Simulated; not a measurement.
Reactions of FH$_{6}$NSi$_{2}$, SMILES `N[SiH2][SiH2]F`.

Computed with an electronic-structure code on PBE0-D4/def2-TZVP structures; ΔE is electronic, products minus reactants. CCSD(T)/CBS adds triple-zeta CCSD(T) − MP2 to the extrapolated MP2 energy (def2 sets, frozen cores). This one scheme is used for every species. DFT in def2-TZVPP. One conformer a species, not always the lowest.

```json
{"reaction": "`N[SiH2][SiH2]F` + `C=C` → `C=C[SiH2][SiH2]F` + NH₃", "PBE-D4 (eV)": "0.31"}
{"reaction": "`N[SiH2][SiH2]F` → `N[SiH2]F` + `[SiH2]`", "PBE-D4 (eV)": "2.16"}
{"reaction": "`N[SiH2][SiH2]F` + CH₃OH → `CO[SiH2][SiH2]N` + H–F", "PBE-D4 (eV)": "0.38"}
{"reaction": "`N[SiH2][SiH2]F` + `N[Si](O)(O)O` → `N[SiH2]O[Si](N)(O)O` + `F[SiH3]`", "PBE-D4 (eV)": "-1.25"}
{"reaction": "`N[SiH2][SiH2]F` + `N[SiH2]S` → `N[SiH2]S[SiH2]N` + `F[SiH3]`", "PBE-D4 (eV)": "-0.88"}
{"reaction": "`N[SiH2][SiH2]F` + `CC(=O)O` → `CC(=O)O[SiH2]F` + `N[SiH3]`", "PBE-D4 (eV)": "-0.87"}
{"reaction": "`N[SiH2][SiH2]F` + `BN` → `BN[SiH2]F` + `N[SiH3]`", "PBE-D4 (eV)": "-0.50"}
{"reaction": "`N[SiH2][SiH2]F` + H₂ → `N[SiH3]` + `F[SiH3]`", "PBE-D4 (eV)": "-0.14"}
{"reaction": "`N[SiH2][SiH2]F` + `F[SiH](F)S` → `F[SiH2]S[SiH](F)F` + `N[SiH3]`", "PBE-D4 (eV)": "-0.74"}
{"reaction": "`N[SiH2][SiH2]F` + HCl → `N[SiH2][SiH2]Cl` + H–F", "PBE-D4 (eV)": "0.19"}
```

**Question.** Give the CCSD(T)/CBS values in the same order. (An estimate is asked.)

**Answer.** Computed: 0.38, 1.99, 0.39, -1.50, -1.00, -1.16, -0.75, -0.32, -0.86, 0.24 eV.

Largest T1 diagnostic: 0.015, for `CC(=O)O`.

Wall times of runs on species here (2 to 15 atoms): PBE0-D4/def2-TZVPP single point (24 runs), 0.05 to 5.5 s each on 2 to 4 threads, plus one NVIDIA H100 GPU for 2 of the runs; PBE0-D4/def2-TZVP vibrational analysis (21 runs), 0.15 s to 4.9 min each on 2 to 4 threads. They ran on various AMD EPYC, Arm Neoverse and Intel Xeon processors (where recorded). Some hosts and some GPUs were shared with other jobs. The program was a development build.
